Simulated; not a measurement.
Results of a calculation; reference values are marked as such.
Po68+, configuration [Ne] 3s2 3p3 4f1 (not the ground configuration). Code: a radial shooting solver on a logarithmic mesh with Libxc functionals. Model: Dirac Kohn-Sham, PBE, spin-unpolarised, spherical densities, finite nucleus; open shells are shared between the two j in proportion to 2j + 1; Fermi nuclear charge, rms radius 5.5628 fm.

Spin-orbit splittings of the eigenvalues, e(l+1/2) - e(l-1/2), with zeta = 2 splitting/(2l+1) and mean radii in bohr:

shell  occ.  splitting (eV)  zeta (eV)  <r> j=l-1/2  <r> j=l+1/2
2p        6               ?          ?      0.05231      0.06118
3p        3           671.1      447.4       0.1463       0.1597
4f        1           25.43      7.266       0.2499       0.2525

Estimate the 2p splitting.

Answer. 2513 eV (zeta = 1675 eV).

Cost: the calculation behind this needed 0.05 s of wall time on one thread (processor not recorded).
